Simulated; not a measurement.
Reactions of `BCSC[SiH3]`.

Isolated molecules relaxed with PBE0-D4/def2-TZVP; ΔE leaves out vibrations. CBS: MP2 limit from def2 TZ/QZ plus the TZ coupled-cluster correction, frozen cores. DFT in def2-TZVPP. B3LYP here is the variant with VWN-RPA as its local correlation; programs differ in this. For Ge outer-core shells are correlated without core-valence functions, which leaves a few kJ/mol of doubt a bond. Scalar relativity is left out up to krypton. One conformer a species, not always the lowest.

```csv
reaction,CCSD(T)/CBS(def2) (kJ/mol)
`BCSC[SiH3]` + `FC1(F)C[SiH2]1` → `FC1([SiH3])C[SiH2]1` + `BCSCF`,14
`BCSC[SiH3]` + `FCS` → `FCSC[SiH3]` + `BCS`,2
`BCSC[SiH3]` + `C#[C][GeH2][F]` → `C#[C][GeH2][SiH3]` + `BCSCF`,112
`BCSC[SiH3]` + `N[SiH](N)F` → `N[SiH](N)[SiH3]` + `BCSCF`,?
`BCSC[SiH3]` + `[SiH3]CS` → `BC[SiH3]` + `[SiH3]CSCS`,-20
`BCSC[SiH3]` + `OCS` → `OCSC[SiH3]` + `BCS`,-11
`BCSC[SiH3]` + `[NH2][GeH3]` → `BC[NH][GeH3]` + `[SiH3]CS`,47
`BCSC[SiH3]` + `OC(F)[SiH3]` → `BC(F)[SiH3]` + `OCSC[SiH3]`,?
`BCSC[SiH3]` + `C1=NCC1` → `BCC1CC=N1` + `[SiH3]CS`,?
`BCSC[SiH3]` + `[CH3][GeH]([F])[Cl]` → `[CH3][GeH]([SiH3])[Cl]` + `BCSCF`,129
```

(1) Fill in the missing values. (An estimate is asked.)

Largest T1 diagnostic: 0.013, for `FC1(F)C[SiH2]1`.

Answers

(1) The program gave: `BCSC[SiH3]` + `N[SiH](N)F` → `N[SiH](N)[SiH3]` + `BCSCF`: +253.7 kJ/mol; `BCSC[SiH3]` + `OC(F)[SiH3]` → `BC(F)[SiH3]` + `OCSC[SiH3]`: +7.8 kJ/mol; `BCSC[SiH3]` + `C1=NCC1` → `BCC1CC=N1` + `[SiH3]CS`: -17.8 kJ/mol.

Wall-clock times of runs on species here (6 to 14 atoms): PBE0-D4/def2-TZVPP single point (24 runs), 1.2 to 5.5 s each; PBE0-D4/def2-TZVP relaxation (24 runs), 9 to 80 s each; PBE0-D4/def2-TZVP vibrational analysis (19 runs), 35 s to 3.2 min each; CCSD(T)/def2-TZVPP single point (24 runs), 12 s to 16 min each. They ran on 2 to 4 threads of various AMD EPYC, Arm Neoverse and Intel Xeon processors (where recorded). Some hosts were shared, and the program was a development build.
